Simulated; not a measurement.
Reaction (substitution at a C–Si bond): `C=C([SiH3])S` + HI → `C=C(S)I` + SiH₄

Program: an electronic-structure code. Geometries: PBE0-D4/def2-TZVP. ΔE: electronic, gas phase. CBS: MP2 limit from def2 TZ/QZ plus the TZ coupled-cluster correction, frozen cores. This one scheme is used for every species. DFT in def2-TZVPP. Elements past krypton have def2 core potentials. For I outer-core shells are correlated without core-valence functions, which leaves a few kJ/mol of doubt a bond. One conformer a species, not always the lowest.

CCSD(T)/CBS gives +10.9 kcal/mol.

(1) Another level gave +10.9 kcal/mol. Which?
A. MP2/def2-TZVPP
B. RPA@PBE/def2-TZVPP
C. CAM-B3LYP-D4/def2-TZVPP
D. HF/def2-TZVPP

(2) What do rigid-rotor, harmonic-oscillator terms from PBE0-D4/def2-TZVP frequencies (298.15 K, 1 bar) make of the CCSD(T)/CBS value? (Estimate.)

Largest T1 diagnostic among the species: 0.012.

Answers

(1) B. RPA@PBE/def2-TZVPP 10.9, CAM-B3LYP-D4 12.6, HF/def2-TZVPP 14.2, MP2/def2-TZVPP 9.9 kcal/mol.

(2) The calculation gave: ΔZPE = +0.3 kcal/mol, ΔH = +11.0 kcal/mol, ΔS = -8 J/(mol·K), ΔG = +11.6 kcal/mol.

In def2-TZVPP, CCSD(T) changes the Hartree–Fock value by −2.6 kcal/mol (the triples alone add −0.7 kcal/mol) and MP2 changes it by −4.3 kcal/mol. At CCSD(T), def2-SVP lies +2.3 kcal/mol from the extrapolated value and def2-TZVPP +0.7 kcal/mol.

CCSD(T)/CBS has its own doubt, a few kJ/mol and more with outer-core shells, so smaller differences from it don't rank the levels.

Wall times of runs on species here (2 to 10 atoms): PBE0-D4/def2-TZVPP single point (4 runs), 0.35 to 4.2 s each; CAM-B3LYP-D4/def2-TZVPP single point (4 runs), 0.45 to 4.9 s each; PBE0-D4/def2-TZVP relaxation (4 runs), 2 to 29 s each; PBE0-D4/def2-TZVP vibrational analysis (4 runs), 3.6 s to 2.9 min each. They ran on 2 threads of Arm Neoverse V2 (where recorded). Some hosts were shared with other jobs. The program was a development build.
